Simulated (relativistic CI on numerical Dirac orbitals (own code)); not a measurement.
Computed by Dirac-Coulomb-Breit CI, separate exchange-only KLI orbitals for each configuration, QED by a radiative potential, unscaled Slater integrals (own radial code, finite nucleus).

The strongest absorption lines from the ground level of an ion, among the configurations computed and to levels below about 1240 eV (vacuum wavelength in Å, gf): 17.575 (0.00019), 24.548 (0.00087), 46.734 (2.1), 135.74 (0.26).

(1) Which ion is it?
A. Fm³⁸⁺
B. Cm³⁴⁺
C. Hs⁴⁶⁺
D. Rf⁴²⁺

## Answers

(1) D. Rf⁴²⁺ has 62 electrons and the ground level 4f¹⁴5s² ¹S0; the strongest line goes to 4f¹⁴5s5p ¹P°1. The pattern of lines fixes the number of electrons, and along that sequence the line energies rise steadily with the charge (about as its square where n changes within one kind of shell, about linearly where n is kept but much faster in heavy ions where fine structure, which grows about as Z⁴, sets the gap, and irregularly where shells cross), which fixes Z. Configurations outside the model, such as inner-shell arrays, can give stronger lines. At this charge energies of transitions that change n are usually good to better than 1 %, and those within a shell (Δn = 0) to a few per cent.

LS names give the leading component of a level, which can be under half, so a name can repeat, a term be missing and a line seem to break the LS rules.

The run behind this took 2.9 s (wall time) on one thread of Arm Neoverse N1. The host was shared with other jobs, which can slow a run.
